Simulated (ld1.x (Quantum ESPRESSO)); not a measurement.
# C: TM pseudisation with LDA (PZ), non-relativistic reference atom.

ld1.x (Quantum ESPRESSO) 7.5 was run on this input:

```
&input
   title='C', zed=6., rel=0, dft='PZ', iswitch=3,
   config='[He] 2s2 2p2 3d-2',
   nld=3, rlderiv=3.20, eminld=-3.0, emaxld=5.0, deld=0.02
 /
 &inputp
   pseudotype=2, tm=.true., lloc=0,
   nlcc=.false.,
   file_pseudopw='C.UPF', file_wfcaegen='ae.wfc', file_wfcncgen='nc.wfc', file_beta='beta', file_chi='chi'
 /
3
2P  2  1   2.00   0.00  2.95  2.95  0.0
3D  3  2  -2.00  -0.05  2.55  2.55  0.0
2S  1  0   2.00   0.00  1.35  1.35  0.0
 &test
   configts(1)='2s2 2p2'
 /
```

Command:

```bash
ld1.x < C.in > C.out
```

Output (shortened: banner, matrices, multipoles, cross overlaps and the repeated all-electron block are left out):

```
Program LD1 v.7.5
     --------------------------- All-electron run ----------------------------

     C

     atomic number is  6.00
     dft =PZ   lsd =0 sic =0 latt =0  beta=0.20 tr2=1.0E-14
     Exchange-correlation= PZ
                           (   1   1   0   0   0   0   0)
     mesh =1073 r(mesh) = 100.30751 a.u. xmin = -7.00 dx = 0.01250
     1 Ry =  13.60569312 eV

     n l     nl                  e(Ry)          e(Ha)          e(eV)
     1 0     1S 1( 2.00)       -19.8957        -9.9479      -270.6949
     2 0     2S 1( 2.00)        -1.0019        -0.5010       -13.6322
     2 1     2P 1( 2.00)        -0.3986        -0.1993        -5.4232

     final scf error:  2.6E-15 reached in  19 iterations

     Etot =     -74.848524 Ry,     -37.424262 Ha,   -1018.366055 eV

     Ekin =      74.375553 Ry,      37.187777 Ha,    1011.930957 eV
     Encl =    -175.020131 Ry,     -87.510065 Ha,   -2381.270191 eV
     Eh   =      35.249556 Ry,      17.624778 Ha,     479.594647 eV
     Exc  =      -9.453503 Ry,      -4.726752 Ha,    -128.621467 eV

     normalization and overlap integrals

     s(1S/1S) =  1.000000  <r> =   0.2728  <r2> =    0.1009  r(max) =   0.1752
     s(2S/2S) =  1.000000  <r> =   1.5838  <r2> =    3.0429  r(max) =   1.2162
     s(2P/2P) =  1.000000  <r> =   1.7942  <r2> =    4.2259  r(max) =   1.1862

     ------------------------ End of All-electron run ------------------------

     --------------------- Generating NC pseudopotential ---------------------

      Generating local pot.: lloc=0, matching radius rcloc =   1.3500

      Wfc   2P  rcut= 2.954  Using Troullier-Martins method

      Wfc   3D  rcut= 2.543  Using Troullier-Martins method

     ------------------- End of pseudopotential generation -------------------

     Computing logarithmic derivative in   3.20435
     Computing logarithmic derivative in   3.20435
     Computing the partial wave expansion
       no projector for channel:   0
     R is outside the sphere for l=    1 j= 0.00
     R is outside the sphere for l=    2 j= 0.00

     ---------------------- Testing the pseudopotential ----------------------

     C

     atomic number is  6.00   valence charge is  4.00
     dft =PZ   lsd =0 sic =0 latt =0  beta=0.20 tr2=1.0E-14
     mesh =1073 r(mesh) = 100.30751 xmin = -7.00 dx = 0.01250

     n l     nl             e AE (Ry)        e PS (Ry)    De AE-PS (Ry)
     1 0     2S   1( 2.00)       -1.00195       -1.00195        0.00000
     2 1     2P   1( 2.00)       -0.39860       -0.39860       -0.00000

     eps = 4.2E-16  iter =  7

     Etot =     -74.848524 Ry,     -37.424262 Ha,   -1018.366055 eV
     Etotps =   -10.491072 Ry,      -5.245536 Ha,    -142.738305 eV

     Ekin =       5.374119 Ry,       2.687060 Ha,      73.118620 eV
     Encl =     -20.422414 Ry,     -10.211207 Ha,    -277.861102 eV
     Ehrt =       8.512267 Ry,       4.256134 Ha,     115.815296 eV
     Ecxc =      -2.690972 Ry,      -1.345486 Ha,     -36.612542 eV
     Epseu=      -1.264072 Ry,      -0.632036 Ha,     -17.198577 eV

     ---------------------- End of pseudopotential test ----------------------
```

Generation and configuration tests took about 1.5 s on one core of a shared server CPU.

Transferability test of the new file with ld1.x, input:

```
&input
   title='C', zed=6., rel=0, dft='PZ', iswitch=2,
   config='[He] 2s2 2p2 3d-2'
 /
 &test
   file_pseudo='C.UPF', nconf=10,
   configts(1)='2s2 2p2',
   configts(2)='2s2 2p1',
   configts(3)='2s2 2p0',
   configts(4)='2s1 2p0',
   configts(5)='2s2 2p1.5',
   configts(6)='2s1 2p2',
   configts(7)='2s1 2p3',
   configts(8)='2s0 2p4',
   configts(9)='2s2 2p2', lsdts(9)=1,
   configts(10)='2s2 2p1', lsdts(10)=1
 /
```

```bash
ld1.x < C.test.in > C.test.out
```

Pseudopotential blocks of its output, shortened (energy terms left out; the distinct warnings before each block abridged to one line each):

```
     ---------------------- Testing the pseudopotential ----------------------

     n l     nl             e AE (Ry)        e PS (Ry)    De AE-PS (Ry)
     1 0     2S   1( 2.00)       -1.00195       -1.00195        0.00000
     2 1     2P   1( 2.00)       -0.39860       -0.39860       -0.00000

     eps = 2.2E-15  iter =  7

     Etot =     -74.848524 Ry,     -37.424262 Ha,   -1018.366055 eV
     Etotps =   -10.491072 Ry,      -5.245536 Ha,    -142.738304 eV

     ---------------------- End of pseudopotential test ----------------------

          ---------------------- Testing the pseudopotential ----------------------

     n l     nl             e AE (Ry)        e PS (Ry)    De AE-PS (Ry)
     1 0     2S   1( 2.00)       -1.88106       -1.87050       -0.01056  !
     2 1     2P   1( 1.00)       -1.25871       -1.23036       -0.02835  !

     eps = 2.9E-17  iter =  7

     Etot =     -74.040663 Ry,     -37.020332 Ha,   -1007.374544 eV
     Etotps =    -9.693112 Ry,      -4.846556 Ha,    -131.881507 eV
     dEtot_ae =       0.807861 Ry
     dEtot_ps =       0.797960 Ry,   Delta E=       0.009901 Ry

     ---------------------- End of pseudopotential test ----------------------

          Warning: n=2, l=1 expected 0 nodes, found 1
     ---------------------- Testing the pseudopotential ----------------------

     n l     nl             e AE (Ry)        e PS (Ry)    De AE-PS (Ry)
     1 0     2S   1( 2.00)       -2.95128       -2.88725       -0.06404  !
     2 1     2P   1( 0.00)       -2.34087       -2.21401       -0.12686  !

     eps = 1.2E-17  iter =  8

     Etot =     -72.257381 Ry,     -36.128691 Ha,    -983.111752 eV
     Etotps =    -7.980138 Ry,      -3.990069 Ha,    -108.575307 eV
     dEtot_ae =       2.591143 Ry
     dEtot_ps =       2.510934 Ry,   Delta E=       0.080210 Ry

     ---------------------- End of pseudopotential test ----------------------

          ---------------------- Testing the pseudopotential ----------------------

     n l     nl             e AE (Ry)        e PS (Ry)    De AE-PS (Ry)
     1 0     2S   1( 1.00)       -4.10449       -4.01275       -0.09174  !
     2 1     2P   1( 0.00)       -3.53359       -3.30363       -0.22996  !

     eps = 5.4E-17  iter =  8

     Etot =     -68.733239 Ry,     -34.366620 Ha,    -935.163361 eV
     Etotps =    -4.532809 Ry,      -2.266405 Ha,     -61.672011 eV
     dEtot_ae =       6.115285 Ry
     dEtot_ps =       5.958263 Ry,   Delta E=       0.157023 Ry

     ---------------------- End of pseudopotential test ----------------------

          ---------------------- Testing the pseudopotential ----------------------

     n l     nl             e AE (Ry)        e PS (Ry)    De AE-PS (Ry)
     1 0     2S   1( 2.00)       -1.41380       -1.41223       -0.00157
     2 1     2P   1( 1.50)       -0.79752       -0.78975       -0.00777  !

     eps = 3.3E-17  iter =  7

     Etot =     -74.552295 Ry,     -37.276147 Ha,   -1014.335644 eV
     Etotps =   -10.196359 Ry,      -5.098179 Ha,    -138.728531 eV
     dEtot_ae =       0.296230 Ry
     dEtot_ps =       0.294713 Ry,   Delta E=       0.001517 Ry

     ---------------------- End of pseudopotential test ----------------------

          ---------------------- Testing the pseudopotential ----------------------

     n l     nl             e AE (Ry)        e PS (Ry)    De AE-PS (Ry)
     1 0     2S   1( 1.00)       -1.88749       -1.90687        0.01937  !
     2 1     2P   1( 2.00)       -1.26372       -1.26366       -0.00006

     eps = 8.5E-17  iter =  7

     Etot =     -73.417606 Ry,     -36.708803 Ha,    -998.897423 eV
     Etotps =    -9.051396 Ry,      -4.525698 Ha,    -123.150520 eV
     dEtot_ae =       1.430918 Ry
     dEtot_ps =       1.439676 Ry,   Delta E=      -0.008757 Ry

     ---------------------- End of pseudopotential test ----------------------

          ---------------------- Testing the pseudopotential ----------------------

     n l     nl             e AE (Ry)        e PS (Ry)    De AE-PS (Ry)
     1 0     2S   1( 1.00)       -1.03416       -1.04520        0.01105  !
     2 1     2P   1( 3.00)       -0.42824       -0.43612        0.00788  !

     eps = 6.7E-16  iter =  9

     Etot =     -74.243874 Ry,     -37.121937 Ha,   -1010.139359 eV
     Etotps =    -9.884772 Ry,      -4.942386 Ha,    -134.489171 eV
     dEtot_ae =       0.604651 Ry
     dEtot_ps =       0.606300 Ry,   Delta E=      -0.001649 Ry

     ---------------------- End of pseudopotential test ----------------------

          ---------------------- Testing the pseudopotential ----------------------

     n l     nl             e AE (Ry)        e PS (Ry)    De AE-PS (Ry)
     1 0     2S   1( 0.00)       -1.06300       -1.08370        0.02070  !
     2 1     2P   1( 4.00)       -0.45467       -0.46998        0.01531  !

     eps = 9.6E-15  iter = 10

     Etot =     -73.636737 Ry,     -36.818369 Ha,   -1001.878851 eV
     Etotps =    -9.273253 Ry,      -4.636627 Ha,    -126.169037 eV
     dEtot_ae =       1.211787 Ry
     dEtot_ps =       1.217819 Ry,   Delta E=      -0.006031 Ry

     ---------------------- End of pseudopotential test ----------------------

          ---------------------- Testing the pseudopotential ----------------------

     n l     nl             e AE (Ry)        e PS (Ry)    De AE-PS (Ry)
     1 0     2S   1( 1.00)       -1.05892       -1.06396        0.00504  !
     2 1     2P   1( 2.00)       -0.45169       -0.45479        0.00310
     1 0     2S   2( 1.00)       -0.87736       -0.87189       -0.00548  !
     2 1     2P   2( 0.00)       -0.28506       -0.28381       -0.00125

     eps = 9.8E-15  iter =  9

     Etot =     -74.931478 Ry,     -37.465739 Ha,   -1019.494688 eV
     Etotps =   -10.575706 Ry,      -5.287853 Ha,    -143.889806 eV
     dEtot_ae =      -0.082953 Ry
     dEtot_ps =      -0.084634 Ry,   Delta E=       0.001681 Ry

     ---------------------- End of pseudopotential test ----------------------

          ---------------------- Testing the pseudopotential ----------------------

     n l     nl             e AE (Ry)        e PS (Ry)    De AE-PS (Ry)
     1 0     2S   1( 1.00)       -1.92935       -1.92202       -0.00733  !
     2 1     2P   1( 1.00)       -1.30724       -1.27937       -0.02787  !
     1 0     2S   2( 1.00)       -1.81225       -1.79907       -0.01318  !
     2 1     2P   2( 0.00)       -1.18989       -1.16280       -0.02709  !

     eps = 7.9E-15  iter = 13

     Etot =     -74.069823 Ry,     -37.034911 Ha,   -1007.771280 eV
     Etotps =    -9.722007 Ry,      -4.861003 Ha,    -132.274642 eV
     dEtot_ae =       0.778702 Ry
     dEtot_ps =       0.769065 Ry,   Delta E=       0.009637 Ry

     ---------------------- End of pseudopotential test ----------------------
```
